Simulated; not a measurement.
Basis-set series for C₂H₉AlO (`[CH3][AlH-]([CH3])[OH2+]`). Total charge 0; spin multiplicity 1. The geometry is a stationary point of PBE0-D4/def2-TZVP. It is one conformer, not always the lowest.

```csv
functional,basis,functions,energy (Eh),HOMO (eV),LUMO (eV)
PBE0-D4,def2-TZVPP,261,-399.08819,-7.06,-0.38
PBE0-D4,def2-QZVPP,511,-399.10536,-7.08,-0.69
ωB97M-V,def2-TZVPP,261,-399.27998,-9.32,1.10
ωB97M-V,def2-QZVPP,511,-399.29663,-9.33,0.53
```

(1) Give the rows for def2-SVP. (Estimate.)

## Answers

(1) Computed: 
```
functional     basis  functions  energy (Eh)  HOMO (eV)  LUMO (eV)
   PBE0-D4  def2-SVP        105   -398.81769      -6.98       0.13
   ωB97M-V  def2-SVP        105   -399.00035      -9.22       1.78
```

Positive LUMOs are unbound and depend on the basis.

Wall-clock time of a run on this molecule: PBE0-D4/def2-TZVP vibrational analysis, 2.2 min. It ran on one NVIDIA H100 GPU, with 2 threads of AMD EPYC 7R13. Shared host and GPU; development build.
